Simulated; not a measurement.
The numbers below are computed, except where a source is named.
Cm I, 96 electrons, occupied as [Rn] 5f7 6d1 7s2.

Level of theory: scalar-relativistic Kohn-Sham, r2SCAN, spin-polarised, spherical densities, finite nucleus; open shells are filled with parallel spins first (spin-orbit coupling, left out, can overturn this in heavy ions); meta-GGA in the generalised Kohn-Sham scheme; Fermi nuclear charge, rms radius 5.8153 fm (a radial shooting solver on a logarithmic mesh with Libxc functionals).

Energy parts (eV):
part                       energy
total                  -849084.15
kinetic                1016107.73
electron-nucleus      -2165142.86
Hartree                 313838.14
exchange-correlation    -13887.16

Orbitals (lengths in bohr, moments of r in powers of bohr):
1s down: occ. 1; eigenvalue (eV) -128842.7; <r> 0.01280; <1/r> 132.6
1s up: occ. 1; eigenvalue (eV) -128842.7; <r> 0.01280; <1/r> 132.6
2s up: occ. 1; eigenvalue (eV) -24532.48; <r> 0.05370; <1/r> 31.31
2s down: occ. 1; eigenvalue (eV) -24532.47; <r> 0.05370; <1/r> 31.31
2p up: occ. 3; eigenvalue (eV) -20072.09; <r> 0.05065; <1/r> 25.51
2p down: occ. 3; eigenvalue (eV) -20072.07; <r> 0.05065; <1/r> 25.51
3s up: occ. 1; eigenvalue (eV) -6297.759; <r> 0.1386; <1/r> 11.51
3s down: occ. 1; eigenvalue (eV) -6296.567; <r> 0.1386; <1/r> 11.51
3p up: occ. 3; eigenvalue (eV) -5068.069; <r> 0.1438; <1/r> 9.888
3p down: occ. 3; eigenvalue (eV) -5066.814; <r> 0.1438; <1/r> 9.889
3d up: occ. 5; eigenvalue (eV) -4065.424; <r> 0.1312; <1/r> 9.115
3d down: occ. 5; eigenvalue (eV) -4064.462; <r> 0.1312; <1/r> 9.116
4s up: occ. 1; eigenvalue (eV) -1655.788; <r> 0.2987; <1/r> 5.030
4s down: occ. 1; eigenvalue (eV) -1655.226; <r> 0.2988; <1/r> 5.027
4p up: occ. 3; eigenvalue (eV) -1253.381; <r> 0.3233; <1/r> 4.383
4p down: occ. 3; eigenvalue (eV) -1253.027; <r> 0.3234; <1/r> 4.381
4d up: occ. 5; eigenvalue (eV) -870.0149; <r> 0.3349; <1/r> 3.955
4d down: occ. 5; eigenvalue (eV) -869.5651; <r> 0.3349; <1/r> 3.953
4f up: occ. 7; eigenvalue (eV) -473.4960; <r> 0.3276; <1/r> 3.612
4f down: occ. 7; eigenvalue (eV) -472.5094; <r> 0.3276; <1/r> 3.611
5s up: occ. 1; eigenvalue (eV) -379.3396; <r> 0.6166; <1/r> 2.283
5s down: occ. 1; eigenvalue (eV) -375.9516; <r> 0.6139; <1/r> 2.297
5p up: occ. 3; eigenvalue (eV) -253.4724; <r> 0.6950; <1/r> 1.961
5p down: occ. 3; eigenvalue (eV) -248.7480; <r> 0.6915; <1/r> 1.975
5d up: occ. 5; eigenvalue (eV) -125.3604; <r> 0.8066; <1/r> 1.644
5d down: occ. 5; eigenvalue (eV) -119.5767; <r> 0.8033; <1/r> 1.655
6s up: occ. 1; eigenvalue (eV) -58.8761; <r> 1.344; <1/r> 0.9872
6s down: occ. 1; eigenvalue (eV) -54.0467; <r> 1.367; <1/r> 0.9663
6p up: occ. 3; eigenvalue (eV) -28.0454; <r> 1.669; <1/r> 0.7765
6p down: occ. 3; eigenvalue (eV) -24.5652; <r> 1.710; <1/r> 0.7541
5f up: occ. 7; eigenvalue (eV) -8.6983; <r> 1.209; <1/r> 1.102
7s up: occ. 1; eigenvalue (eV) -4.9319; <r> 3.750; <1/r> 0.3335
7s down: occ. 1; eigenvalue (eV) -4.0071; <r> 4.123; <1/r> 0.3017
5f down: occ. 0; eigenvalue (eV) -3.0568; <r> 1.286; <1/r> 1.066
6d up: occ. 1; eigenvalue (eV) -2.5188; <r> 3.013; <1/r> 0.4351
6d down: occ. 0; eigenvalue (eV) -0.8788; <r> 3.576; <1/r> 0.3731

The highest occupied level is 6d up at -2.519 eV. The configuration is held as typed, so some empty levels lie below it. For comparison, the ionisation energy in NIST's Atomic Spectra Database is 5.992 eV (measured). In exact Kohn-Sham theory the highest level is minus the ionisation energy, but local and semilocal functionals leave it too shallow, through self-interaction and a potential that decays too fast; potentials with the right tail come closer. The electron density at the nucleus is 9.647e+06 e/bohr^3 (large components only). The density falls to 0.001 e/bohr^3 at r = 5.24 bohr.

Timing: the calculation behind this took 3.8 s (wall time) on one thread (processor not recorded).
